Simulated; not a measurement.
**Molecular dynamics of BBrF$_{2}$H$_{2}$**

Input file:

```yaml
crystal:
  periodic: [false, false, false]
  atoms:
    - { symbol: B, position_ang: [0.012718, 0.144484, 0.024936] }
    - { symbol: F, position_ang: [0.048434, -0.062852, 1.524395] }
    - { symbol: F, position_ang: [1.152132, -0.185086, -0.502338] }
    - { symbol: H, position_ang: [-1.045402, -0.066048, -0.45459] }
    - { symbol: Br, position_ang: [0.037881, 2.419078, 0.601776] }
    - { symbol: H, position_ang: [0.062041, 1.033025, 1.663122] }
basis:
  gaussian: { orbitals: def2-SVP }
hamiltonian:
  xc: hf
md:
  timestep: 0.5
  n_steps: 200
  ensemble: nve
  temperature: 300.0
  initial_velocities: maxwell_boltzmann
  seed: 7714
```

Launched with:

```bash
$ dft run input.yaml --threads 1 --pin off --max-ram 2048MiB --backend cpu --events-out ev --progress --plain --runs-dir out
```

It starts at the highest image of a converged band, a first-order saddle point between two minima.

Output, in part (one step line in 7, the closing report, with atoms numbered from 0):

```
md step     0: t =     0.00 fs  T =   300.0 K  F+E_penalty+E_count = -76101.98811119 eV  E_kin = 0.155112 eV  conserved = -76101.83299919 eV  (35 SCF iters)
md step     7: t =     3.50 fs  T =   149.5 K  F+E_penalty+E_count = -76101.90934137 eV  E_kin = 0.077322 eV  conserved = -76101.83201936 eV  (36 SCF iters)
md step    14: t =     7.00 fs  T =   443.0 K  F+E_penalty+E_count = -76102.06107305 eV  E_kin = 0.229052 eV  conserved = -76101.83202147 eV  (38 SCF iters)
md step    21: t =    10.50 fs  T =  1205.4 K  F+E_penalty+E_count = -76102.45897887 eV  E_kin = 0.623255 eV  conserved = -76101.83572423 eV  (35 SCF iters)
md step    28: t =    14.00 fs  T =  2014.3 K  F+E_penalty+E_count = -76102.87807459 eV  E_kin = 1.041497 eV  conserved = -76101.83657754 eV  (36 SCF iters)
md step    35: t =    17.50 fs  T =  1855.3 K  F+E_penalty+E_count = -76102.79206032 eV  E_kin = 0.959274 eV  conserved = -76101.83278585 eV  (37 SCF iters)
md step    42: t =    21.00 fs  T =  2231.9 K  F+E_penalty+E_count = -76102.98677142 eV  E_kin = 1.153956 eV  conserved = -76101.83281515 eV  (37 SCF iters)
md step    49: t =    24.50 fs  T =  2787.7 K  F+E_penalty+E_count = -76103.27320206 eV  E_kin = 1.441338 eV  conserved = -76101.83186382 eV  (39 SCF iters)
md step    56: t =    28.00 fs  T =  2875.6 K  F+E_penalty+E_count = -76103.32152206 eV  E_kin = 1.486825 eV  conserved = -76101.83469697 eV  (36 SCF iters)
md step    63: t =    31.50 fs  T =  2264.1 K  F+E_penalty+E_count = -76103.00222728 eV  E_kin = 1.170645 eV  conserved = -76101.83158249 eV  (38 SCF iters)
md step    70: t =    35.00 fs  T =  3279.8 K  F+E_penalty+E_count = -76103.53290533 eV  E_kin = 1.695782 eV  conserved = -76101.83712376 eV  (37 SCF iters)
md step    77: t =    38.50 fs  T =  2899.6 K  F+E_penalty+E_count = -76103.33244577 eV  E_kin = 1.499218 eV  conserved = -76101.83322754 eV  (33 SCF iters)
md step    84: t =    42.00 fs  T =  2798.3 K  F+E_penalty+E_count = -76103.28000949 eV  E_kin = 1.446832 eV  conserved = -76101.83317775 eV  (38 SCF iters)
md step    91: t =    45.50 fs  T =  3153.9 K  F+E_penalty+E_count = -76103.46387556 eV  E_kin = 1.630706 eV  conserved = -76101.83316957 eV  (37 SCF iters)
md step    98: t =    49.00 fs  T =  3294.0 K  F+E_penalty+E_count = -76103.53530450 eV  E_kin = 1.703122 eV  conserved = -76101.83218294 eV  (36 SCF iters)
md step   105: t =    52.50 fs  T =  3470.4 K  F+E_penalty+E_count = -76103.62992933 eV  E_kin = 1.794325 eV  conserved = -76101.83560477 eV  (37 SCF iters)
md step   112: t =    56.00 fs  T =  2994.8 K  F+E_penalty+E_count = -76103.37948777 eV  E_kin = 1.548414 eV  conserved = -76101.83107378 eV  (38 SCF iters)
md step   119: t =    59.50 fs  T =  3879.1 K  F+E_penalty+E_count = -76103.84257030 eV  E_kin = 2.005645 eV  conserved = -76101.83692557 eV  (37 SCF iters)
md step   126: t =    63.00 fs  T =  3117.0 K  F+E_penalty+E_count = -76103.44317626 eV  E_kin = 1.611635 eV  conserved = -76101.83154077 eV  (38 SCF iters)
md step   133: t =    66.50 fs  T =  3216.3 K  F+E_penalty+E_count = -76103.49659552 eV  E_kin = 1.662970 eV  conserved = -76101.83362566 eV  (39 SCF iters)
md step   140: t =    70.00 fs  T =  3468.1 K  F+E_penalty+E_count = -76103.62752255 eV  E_kin = 1.793150 eV  conserved = -76101.83437261 eV  (39 SCF iters)
md step   147: t =    73.50 fs  T =  3355.4 K  F+E_penalty+E_count = -76103.56758236 eV  E_kin = 1.734896 eV  conserved = -76101.83268618 eV  (33 SCF iters)
md step   154: t =    77.00 fs  T =  3815.8 K  F+E_penalty+E_count = -76103.81038340 eV  E_kin = 1.972910 eV  conserved = -76101.83747334 eV  (37 SCF iters)
md step   161: t =    80.50 fs  T =  3060.2 K  F+E_penalty+E_count = -76103.41383277 eV  E_kin = 1.582226 eV  conserved = -76101.83160686 eV  (38 SCF iters)
md step   168: t =    84.00 fs  T =  3598.6 K  F+E_penalty+E_count = -76103.69561272 eV  E_kin = 1.860606 eV  conserved = -76101.83500690 eV  (36 SCF iters)
md step   175: t =    87.50 fs  T =  3406.4 K  F+E_penalty+E_count = -76103.59260821 eV  E_kin = 1.761238 eV  conserved = -76101.83136992 eV  (36 SCF iters)
md step   182: t =    91.00 fs  T =  3397.0 K  F+E_penalty+E_count = -76103.58890402 eV  E_kin = 1.756386 eV  conserved = -76101.83251792 eV  (38 SCF iters)
md step   189: t =    94.50 fs  T =  3266.9 K  F+E_penalty+E_count = -76103.52244819 eV  E_kin = 1.689133 eV  conserved = -76101.83331492 eV  (39 SCF iters)
md step   196: t =    98.00 fs  T =  3492.5 K  F+E_penalty+E_count = -76103.63934427 eV  E_kin = 1.805756 eV  conserved = -76101.83358778 eV  (35 SCF iters)
md step   200: t =   100.00 fs  T =  3694.8 K  F+E_penalty+E_count = -76103.74342823 eV  E_kin = 1.910353 eV  conserved = -76101.83307525 eV  (35 SCF iters)
Total energy: -76103.74342823 eV, -2796.7609860175 hartree
Atom 0 at     0.319021    -1.506259     0.069057 Å, force    -0.435599    -2.494153     0.984047 eV/Å
Atom 1 at     0.013586    -1.594615     1.356482 Å, force     0.224624     0.656161    -0.953665 eV/Å
Atom 2 at     0.867156    -0.452203    -0.411254 Å, force     0.190275     1.020502    -0.125486 eV/Å
Atom 3 at     0.149417    -2.513522    -0.593619 Å, force     0.000570     0.783092     0.099534 eV/Å
Atom 4 at     0.055650     3.091348     0.630207 Å, force    -0.444673     3.770352     0.322316 eV/Å
Atom 5 at     0.201765     1.797284     0.523344 Å, force     0.464803    -3.735954    -0.326746 eV/Å
Dipole moment:    -0.008487    -0.366165    -0.182307 e Å
```

All steps were run. The conserved energy stayed within 0.8 meV per atom of its start (net change -0.013 meV per atom), so the integration is sound. The kinetic energy rose, since the run started high on the potential surface and went downhill. It ends in pieces (BF2H + BrH), so much of that is their flight and rotation, not heat. A run of 0.1 ps of so small a system gives no equilibrium averages. The orbitals stay closed-shell, which can raise the energy where a bond breaks towards radicals; this wasn't checked here.

Between its relaxed ends the band would form B1–Br5, F2–H6 and break B1–F2, Br5–H6. These pairs go: B1–Br5 2.35 → 4.64 Å, F2–H6 1.10 → 3.50 Å, B1–F2 1.51 → 1.33 Å, Br5–H6 1.75 → 1.31 Å. In the last frame they stand as before the step (other bonds may differ from the relaxed reactants and products). It ends as BF2H + BrH. Pairs count as bonded within 1.25 times the sum of covalent radii (0.12 Å more for H–H).

Last frame:

```xyz
6
Properties=species:S:1:pos:R:3
B 0.319 -1.506 0.069
F 0.014 -1.595 1.357
F 0.867 -0.452 -0.411
H 0.149 -2.514 -0.594
Br 0.056 3.091 0.630
H 0.202 1.797 0.523
```

Time of the run: 4.9 min on 1 thread of Arm Neoverse V1 (shared host), peak memory 0.15 GiB.
